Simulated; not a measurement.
Reactions of BCl3H2O3Si, SMILES `OB(O)O[Si](Cl)(Cl)Cl`.

Isolated molecules relaxed with PBE0-D4/def2-TZVP; ΔE leaves out vibrations. CCSD(T)/CBS is the MP2 limit (def2-TZVPP, def2-QZVPP) plus CCSD(T) − MP2 in def2-TZVPP, frozen cores. This one scheme is used for every species. For Br outer-core shells are correlated without core-valence functions, which leaves a few kJ/mol of doubt a bond. Scalar relativity is left out up to krypton. One conformer a species, not always the lowest.

(1) Order these by ΔE at CCSD(T)/CBS, lowest first. (An estimate is asked.)
A. `OB(O)O[Si](Cl)(Cl)Cl` + HBr → `OB(O)Br` + `O[Si](Cl)(Cl)Cl`
B. `OB(O)O[Si](Cl)(Cl)Cl` + H₂ → `Cl[SiH](Cl)Cl` + `OB(O)O`
C. `OB(O)O[Si](Cl)(Cl)Cl` + CH₃NH₂ → `CN[Si](Cl)(Cl)Cl` + `OB(O)O`
D. `OB(O)O[Si](Cl)(Cl)Cl` + H₂S → `OB(O)S` + `O[Si](Cl)(Cl)Cl`
E. `OB(O)O[Si](Cl)(Cl)Cl` + HCl → `Cl[Si](Cl)(Cl)Cl` + `OB(O)O`
F. `OB(O)O[Si](Cl)(Cl)Cl` + NH₃ → `N[Si](Cl)(Cl)Cl` + `OB(O)O`
G. `OB(O)O[Si](Cl)(Cl)Cl` + `BS` → `OB(O)BS` + `O[Si](Cl)(Cl)Cl`

Largest T1 diagnostic: 0.015, for `OB(O)BS`.

Answers

(1) E (+17.6 kJ/mol), C (+31.4 kJ/mol), F (+40.0 kJ/mol), A (+49.1 kJ/mol), D (+71.7 kJ/mol), B (+86.9 kJ/mol), G (+138.6 kJ/mol).

Wall times of runs on species here: PBE0-D4/def2-TZVP vibrational analysis (15 runs), 0.15 s to 2.7 min each. They ran on 2 to 8 threads of AMD EPYC 7R13 or Arm Neoverse V2 (where recorded). Some shared hosts; development build.
